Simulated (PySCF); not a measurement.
**Bonding in `C#CCN[SiH2][Si](F)(F)F`**

C3H6F3NSi2.
Atom-mapped SMILES: `[CH:1]#[C:2][CH2:3][NH:4][SiH2:5][Si:6]([F:7])([F:8])[F:9]` (hydrogens: H10 on C1; H11, H12 on C3; H13 on N4; H14, H15 on Si5)

Structure used (GFN2-xTB), in Å, numbered top down from 1:
```
atom  x, y, z in Å
C1     2.950    0.642    1.503
C2     2.429   -0.128    0.749
C3     1.709   -1.047   -0.115
N4     0.270   -0.950    0.045
Si5   -0.665    0.191   -0.829
Si6   -2.826   -0.175   -0.260
F7    -3.176   -0.941    1.095
F8    -3.719   -0.962   -1.317
F9    -3.660    1.171   -0.089
H10    3.439    1.311    2.147
H11    2.034   -2.072    0.102
H12    1.948   -0.820   -1.157
H13   -0.016   -1.232    0.972
H14   -0.403   -0.097   -2.248
H15   -0.318    1.611   -0.619
```

Bond orders from the PBE0/pcSseg-1 density (PySCF). The structure is a single GFN2-xTB conformer in the gas phase; no vibrational or solvent corrections.

Question: Where do the orders between heavy atoms depart from those drawn in the SMILES?

Answer: The largest departure is 0.408, at C1–C2 (drawn triple, 2.592). Drawn double or triple, more than 0.30 short of the drawn order: C1–C2 (2.592).

Question: Give the Mayer order of every bond between heavy atoms, beside its length.

Answer: 
```csv
bond,drawn as,length (Å),Mayer order
C1–C2,triple,1.197,2.592
C2–C3,single,1.453,1.024
C3–N4,single,1.451,0.981
N4–Si5,single,1.715,0.999
Si5–Si6,single,2.265,0.925
Si6–F7,single,1.596,0.959
Si6–F8,single,1.592,0.957
Si6–F9,single,1.593,0.950
```

Bonds between the same two heavy elements. C–C: lowest C2–C3 (1.024, 1.453 Å), highest C1–C2 (2.592, 1.197 Å). F–Si: all 3 within 0.02 of one another (0.950 to 0.959).

Question: And the bonds to hydrogen?

Answer: C–H: 0.93 to 1.13 (3 bonds); H–N: 0.93 (1 bond); H–Si: 0.88 to 0.93 (2 bonds).

Question: Sum the orders of all bonds at each heavy atom with more than one neighbour and set the sums beside the valence in the SMILES.

Answer: C1 3.722 (drawn 4), C2 3.616 (drawn 4), C3 3.862 (drawn 4), N4 2.908 (drawn 3), Si5 3.725 (drawn 4), Si6 3.791 (drawn 4). Orders between atoms that aren't bonded are not in these sums.

For a closed shell the Mayer order of atoms A and B is Σ (PS)μν (PS)νμ over the basis functions μ on A and ν on B, with P the density and S the overlap matrix.

These values come from a run that also computed NMR shieldings. The run took 60 s on one thread, Arm Neoverse N1 (aarch64), shared host, and the process peaked at 0.86 GiB of memory.
